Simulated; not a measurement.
All-electron atom: the neptunium ion Np16+ in [Xe] 4f14 5d9.

All-electron calculation, Dirac Kohn-Sham, exchange-only PBE, spin-unpolarised, spherical densities, finite nucleus; open shells fill j = l - 1/2 first; Fermi nuclear charge, rms radius 5.7436 fm. Program: a radial shooting solver on a logarithmic mesh with Libxc functionals.

Energy parts (eV):
total: -783175.55
kinetic: 963798.08
electron-nucleus: -2002742.79
Hartree: 268619.31
exchange: -12850.15

Orbitals (lengths in bohr, moments of r in powers of bohr):
| orbital | occ. | eigenvalue (eV) | <1/r> | small-component weight |
|---|---|---|---|---|
| 1s1/2 | 2 | -119030.4 | 124.8 | 1.30e-01 |
| 2s1/2 | 2 | -22561.55 | 31.65 | 3.08e-02 |
| 2p1/2 | 2 | -21797.94 | 31.64 | 3.10e-02 |
| 2p3/2 | 4 | -17758.92 | 23.08 | 2.61e-02 |
| 3s1/2 | 2 | -5932.917 | 11.51 | 1.06e-02 |
| 3p1/2 | 2 | -5580.187 | 11.42 | 1.06e-02 |
| 3p3/2 | 4 | -4646.671 | 9.160 | 9.13e-03 |
| 3d3/2 | 4 | -4081.340 | 9.064 | 9.02e-03 |
| 3d5/2 | 6 | -3892.968 | 8.612 | 8.66e-03 |
| 4s1/2 | 2 | -1734.236 | 4.941 | 3.87e-03 |
| 4p1/2 | 2 | -1573.701 | 4.835 | 3.78e-03 |
| 4p3/2 | 4 | -1328.233 | 4.057 | 3.22e-03 |
| 4d3/2 | 4 | -1070.818 | 3.880 | 3.01e-03 |
| 4d5/2 | 6 | -1025.703 | 3.721 | 2.88e-03 |
| 4f5/2 | 6 | -687.4569 | 3.463 | 2.54e-03 |
| 4f7/2 | 8 | -675.5264 | 3.404 | 2.49e-03 |
| 5s1/2 | 2 | -600.9428 | 2.233 | 1.30e-03 |
| 5p1/2 | 2 | -536.8766 | 2.132 | 1.21e-03 |
| 5p3/2 | 4 | -474.8129 | 1.855 | 1.04e-03 |
| 5d3/2 | 4 | -377.9739 | 1.673 | 8.74e-04 |
| 5d5/2 | 5 | -367.9027 | 1.620 | 8.38e-04 |

The highest occupied level is 5d5/2 at -367.90 eV. For comparison, the ionisation energy in NIST's Atomic Spectra Database is 382 eV (theoretical). In exact Kohn-Sham theory the highest level is minus the ionisation energy; the functional's error, spin-orbit coupling or QED terms that a run lacks, the filling of open shells and the uncertainty of a tabulated value can all part the two. The density falls to 0.001 e/bohr^3 at r = 1.93 bohr. Summed over all electrons, <r^2> = 15.80 bohr^2, which gives a Langevin (diamagnetic) susceptibility term of -12.5 x 10^-6 cm^3/mol.

Beside tabulated values, note that spin-unpolarised runs miss the spin-polarisation part of the exchange energy of open shells.

Run time: the run behind this took 0.14 s on one thread (processor not recorded).
